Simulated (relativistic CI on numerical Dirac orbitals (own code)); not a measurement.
## Level scheme of Cm4+

Computed by Dirac-Coulomb-Breit CI, separate exchange-only KLI orbitals for each configuration, QED by a radiative potential, valence Slater integrals scaled by 0.8 (own radial code, finite nucleus).

Configuration list (outside the closed core [Rn]): 5f⁶.

The lowest level is 5f⁶ ⁵D0, with 41 % of that term; Hund's rules for 5f⁶ give ⁷F with J = 0, of which the calculation keeps J, while another term leads.

```csv
No.,Configuration,Term,J,E (cm⁻¹),%,Next component (%),jj configuration (%)
1,5f⁶,⁵D,0,0.0,41,41 ⁷F,5f5/2^6 (68)
2,5f⁶,⁷F,1,3686.5,62,33 ⁵D,5f5/2^5 5f7/2 (72)
3,5f⁶,⁷F,2,7051.4,76,20 ⁵D,5f5/2^4 5f7/2^2 (59)
4,5f⁶,⁷F,3,9853.8,83,9 ⁵D,5f5/2^4 5f7/2^2 (44)
5,5f⁶,⁷F,4,12189.8,82,7 ⁵G,5f5/2^3 5f7/2^3 (38)
6,5f⁶,⁷F,5,14032.8,76,14 ⁵G,5f5/2^4 5f7/2^2 (36)
7,5f⁶,⁷F,0,14626.0,50,34 ³P,5f5/2^4 5f7/2^2 (45)
8,5f⁶,⁷F,6,14951.9,58,27 ⁵G,5f5/2^4 5f7/2^2 (30)
9,5f⁶,⁵D,1,20195.2,43,31 ⁷F,5f5/2^4 5f7/2^2 (33)
10,5f⁶,⁵L,6,21471.7,38,25 ³K,5f5/2^5 5f7/2 (54)
11,5f⁶,⁵G,2,25182.6,39,32 ³F,5f5/2^5 5f7/2 (45)
12,5f⁶,⁵D,2,25301.6,64,13 ⁷F,5f5/2^4 5f7/2^2 (49)
13,5f⁶,⁵H,3,26295.9,31,26 ⁵G,5f5/2^5 5f7/2 (45)
14,5f⁶,⁵L,7,26522.2,59,19 ³K,5f5/2^4 5f7/2^2 (82)
15,5f⁶,⁵H,5,26912.8,25,15 ⁵G,5f5/2^4 5f7/2^2 (52)
16,5f⁶,⁵H,4,27515.9,31,23 ⁵G,5f5/2^4 5f7/2^2 (34)
17,5f⁶,⁵L,6,28132.3,29,17 ⁵H,5f5/2^4 5f7/2^2 (43)
18,5f⁶,⁵D,3,29458.4,50,23 ⁵F,5f5/2^4 5f7/2^2 (45)
19,5f⁶,⁵L,8,29608.4,67,10 ³K,5f5/2^4 5f7/2^2 (52)
20,5f⁶,⁵L,10,30727.6,48,31 ³M,5f5/2^4 5f7/2^2 (72)
21,5f⁶,⁵G,4,31271.0,28,22 ⁵F,5f5/2^3 5f7/2^3 (35)
22,5f⁶,⁵L,9,31504.2,70,16 ³M,5f5/2^3 5f7/2^3 (48)
23,5f⁶,⁵D,0,32231.2,55,23 ³P,5f5/2^3 5f7/2^3 (46)
24,5f⁶,⁵G,2,32330.6,31,16 ³D,5f5/2^4 5f7/2^2 (42)
25,5f⁶,⁵K,5,32548.5,18,18 ⁵G,5f5/2^5 5f7/2 (35)
26,5f⁶,⁵H,7,32903.7,40,25 ⁵I,5f5/2^3 5f7/2^3 (67)
27,5f⁶,⁵G,3,32998.9,47,22 ⁵D,5f5/2^3 5f7/2^3 (46)
28,5f⁶,⁵I,4,34049.1,29,21 ³H,5f5/2^4 5f7/2^2 (62)
29,5f⁶,⁵H,3,34049.3,37,12 ³F,5f5/2^3 5f7/2^3 (48)
30,5f⁶,⁵I,6,34316.4,21,19 ⁵K,5f5/2^4 5f7/2^2 (54)
```

Energies count from the lowest computed level. Filled j subshells are mostly left out of the jj labels.

The mean weight of the leading LS term, summed over parents, in these 30 levels is 48 %, and that of the leading jj configuration (from the same eigenvectors) 49 %.

One configuration and one scale for all Slater integrals: terms of lower spin can come out thousands of cm⁻¹ low, and their order can be wrong.

LS names give the leading component of a level, which can be under half, so a name can repeat, a term be missing and a line seem to break the LS rules.

The run behind this needed 0.22 s on one thread (processor not recorded).
